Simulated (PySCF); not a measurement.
# Deuteron quadrupole couplings in `CC(C)(C)c1ccn[n-]1`

C₇H₁₁N₂ (charge -1).
Cartesian coordinates in Å at the GFN2-xTB level; atoms count from 1:
```
atom  x, y, z in Å
C1    -1.2536   -1.0823   -0.9080
C2    -0.6347    0.0704   -0.1069
C3    -1.1978    0.0583    1.3160
C4    -1.0003    1.3960   -0.7867
C5     0.8654   -0.0821   -0.1113
C6     1.7569   -0.2248    0.9537
C7     2.9909   -0.3203    0.3161
N8     2.8428   -0.2411   -1.0072
N9     1.5400   -0.0948   -1.2714
H10   -2.3373   -0.9687   -0.9970
H11   -0.8090   -1.0989   -1.8995
H12   -1.0410   -2.0343   -0.4232
H13   -0.7760    0.8751    1.8993
H14   -0.9549   -0.8790    1.8140
H15   -2.2851    0.1694    1.3002
H16   -2.0837    1.5119   -0.8749
H17   -0.6044    2.2342   -0.2148
H18   -0.5523    1.4189   -1.7765
H19    1.5559   -0.2562    2.0155
H20    3.9732   -0.4411    0.7596
```

Level: PBE0/pcSseg-1 (PySCF, non-relativistic); Q(2H) = 0.00286 b; rigid geometry, the same for H and D, with no vibrational averaging.

Question: Rank these positions by the coupling χzz of a deuteron there, largest first.
A. H19 (aromatic hydrogen)
B. H20 (aromatic hydrogen)
C. H13 (methyl hydrogen)

Answer: A (232 kHz), B (226 kHz), C (213 kHz).

Question: Give the electric field gradient Vzz (the principal value of largest size), its asymmetry and the 2H coupling at each hydrogen.

Answer: 
```csv
atom,bonded to,bond length (Å),Vzz (au),η,χzz (kHz)
H10,C1,1.093,0.3123,0.02,210
H11,C1,1.087,0.3142,0.02,211
H12,C1,1.089,0.3167,0.02,213
H13,C3,1.089,0.3166,0.01,213
H14,C3,1.089,0.3166,0.01,213
H15,C3,1.093,0.3120,0.01,210
H16,C4,1.093,0.3126,0.02,210
H17,C4,1.089,0.3168,0.02,213
H18,C4,1.087,0.3143,0.02,211
H19,C6,1.081,0.3459,0.08,232
H20,C7,1.085,0.3356,0.08,226
```

Question: How does χzz go with the bond length over the 11 C–H bonds?

Answer: A straight-line fit has a slope of -16.3 kHz for each 0.01 Å, with a correlation coefficient of -0.84, over lengths from 1.081 to 1.093 Å. The longer bonds have the smaller couplings here.

Question: Give the 2H NMR doublet splittings at H11 for a magnetic field along the z, y and x axes of the gradient: 3χ/2, 3χ(1 + η)/4, 3χ(1 − η)/4.

Answer: With |χ| = 211.2 kHz and η = 0.019: 317, 161 and 155 kHz, to first order and without motion.

Geometry: GFN2-xTB; no solvent, vibrations or thermal averaging. The pcSseg-1 basis has no diffuse functions, a weakness for an anion. GFN2-xTB bond lengths can be off by several hundredths of an ångström, more for odd bonds, and the gradients follow them. A larger basis could move these couplings by a tenth or more.

Cost: the PBE0/pcSseg-1 NMR shielding run behind this (20 atoms in its input) took 40 s of wall time on one thread (processor not recorded).
